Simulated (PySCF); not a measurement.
# A fit for the $^{29}$Si shielding

GIAO PBE0/pcSseg-1 on GFN2-xTB geometries (PySCF 2.14.0 with density-fitted response routines, gas phase, non-relativistic):

| SMILES | IAO charge (e) of Si | σ(Si) (ppm) |
| --- | --- | --- |
| C=CCC1=CC(=O)[SiH2]C1=O | 0.624 | 445.7 |
| O=C1C=C(C/C=C\Cl)C[SiH2]1 | 0.682 | 421.7 |
| C=CCCC1=CC(=O)[SiH2]C1 | 0.682 | 422.6 |
| C=CCC1=C(F)C(=O)[SiH2]C1 | 0.697 | 424.5 |
| C=CCC1=CC(=O)[SiH2]C1 | 0.680 | 422.0 |
| CCCC1=CC(=O)[SiH2]C1 | 0.679 | 422.1 |
| C=CCC1=COC(=O)[SiH2]C1 | 0.706 | 424.5 |

(1) Fit σ(Si) as a line in the IAO charge of Si. How well does it hold?

(2) A further member, `C=CC(=O)C1=CC(=O)[SiH2]C1`, has x = 0.686. What does the line predict, and what does the calculation give?

Results:

(1) σ = 621.3 − 287.5 x, with x in e; correlation -0.86, rms deviation 4.1 ppm, largest 6.2 ppm at `C=CCC1=COC(=O)[SiH2]C1`. A charge says how many electrons sit at the atom, not how easily they circulate, so such a line holds only within like compounds.

(2) The line gives 424.1 ppm; the calculation 420.6 ppm, a difference of -3.5 ppm, within the usual scatter of the fit.

Run times: 8 timed runs behind this (PBE0/pcSseg-1 NMR shielding; inputs of 18 to 22 atoms) took 35 s to 3.3 min of wall time each (median 71 s), on one thread of various Intel Xeon processors. The hosts were shared with other jobs.
